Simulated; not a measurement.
All-electron atom: Po LVIII in [Ar] 3d9.

Calculated with a radial shooting solver on a logarithmic mesh with Libxc functionals: Dirac Kohn-Sham, PBE, spin-unpolarised, spherical densities, point nucleus; open shells are shared between the two j in proportion to 2j + 1.

Energy parts (eV):
| part | energy |
|---|---|
| total | -530376.64 |
| kinetic | 633536.79 |
| electron-nucleus | -1240270.83 |
| Hartree | 83841.95 |
| exchange-correlation | -7484.56 |

Orbitals (lengths in bohr, moments of r in powers of bohr):
orbital	occ.	eigenvalue (eV)	<1/r>	small-component weight
1s1/2	2	-96629.79	105.4	1.03e-01
2s1/2	2	-20219.57	26.25	2.41e-02
2p1/2	2	-19587.11	26.16	2.42e-02
2p3/2	4	-17113.14	20.59	2.11e-02
3s1/2	2	-7279.637	9.877	8.56e-03
3p1/2	2	-7006.232	9.777	8.49e-03
3p3/2	4	-6415.952	8.318	7.66e-03
3d3/2	3.6	-5991.790	8.195	7.49e-03
3d5/2	5.4	-5864.054	7.875	7.27e-03

The highest occupied level is 3d5/2 at -5864.1 eV. The density falls to 0.001 e/bohr^3 at r = 0.56 bohr.

Cost: the calculation behind this needed 0.11 s (wall time) on one thread (processor not recorded).
